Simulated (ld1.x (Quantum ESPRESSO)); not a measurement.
Configuration tests for chromium (Cr) (TM)

ld1.x (Quantum ESPRESSO) 7.5 input, shortened:

```
&input
   title='Cr', zed=24., rel=0, dft='REVPBE', iswitch=3,
   config='[Ar] 3d5 4s1 4p0'
 /
 &inputp
   pseudotype=2, tm=.true., lloc=1,
   nlcc=.true., new_core_ps=.true., rcore=1.05
 /
3
3S  1  0   2.00   0.00  1.00  1.00  0.0
3D  3  2   5.00   0.00  1.90  1.90  0.0
3P  2  1   6.00   0.00  1.35  1.35  0.0
 &test
   configts(1)='3s2 3p6 3d5 4s1 4p0'
 /
```

Occupied shells without a wave of their own: 4s. They enter only through the test configuration that unscreens the potential, and ld1.x also counts them in the model core charge.

Energies are relative to the spin-unpolarised reference configuration 3s2 3p6 3d5 4s1 4p0; without spin polarisation the order of configurations can differ from experiment.

ld1.x takes every shell without a wave as core, so the model core holds the 4s electrons as well and exchange and correlation see them twice. This cancels in the reference configuration, but the file is broken for other ones, and its errors say nothing about a proper core correction.

```json
{"valence configuration": "3s2 3p6 3d5 4s0 4p0", "charge": "+1", "ΔE all-electron (eV)": "6.664", "error AE − PS (meV)": "-219"}
{"valence configuration": "3s2 3p6 3d4 4s0 4p0", "charge": "+2", "ΔE all-electron (eV)": "22.704", "error AE − PS (meV)": "-441"}
{"valence configuration": "3s2 3p6 3d3 4s0 4p0", "charge": "+3", "ΔE all-electron (eV)": "53.536", "error AE − PS (meV)": "-529"}
{"valence configuration": "3s2 3p6 3d4 4s1 4p0", "charge": "+1", "ΔE all-electron (eV)": "8.040", "error AE − PS (meV)": "-31"}
{"valence configuration": "3s2 3p6 3d5 4s0.5 4p0", "charge": "+0.5", "ΔE all-electron (eV)": "2.606", "error AE − PS (meV)": "-72"}
{"valence configuration": "3s2 3p6 3d4 4s2 4p0", "charge": "0", "ΔE all-electron (eV)": "0.126", "error AE − PS (meV)": "+96"}
{"valence configuration": "3s2 3p6 3d5.5 4s0.5 4p0", "charge": "0", "ΔE all-electron (eV)": "0.641", "error AE − PS (meV)": "-34"}
```

Levels in the configuration 3s2 3p6 3d4 4s2 4p0:

```
level  all-electron (eV)  pseudo (eV)
   3s            -76.659      -76.543
   3p            -49.057      -48.954
   3d             -6.150       -6.009
   4s             -4.795       -4.796
```

Timing: the run behind this took 2.1 s on one thread (processor not recorded).
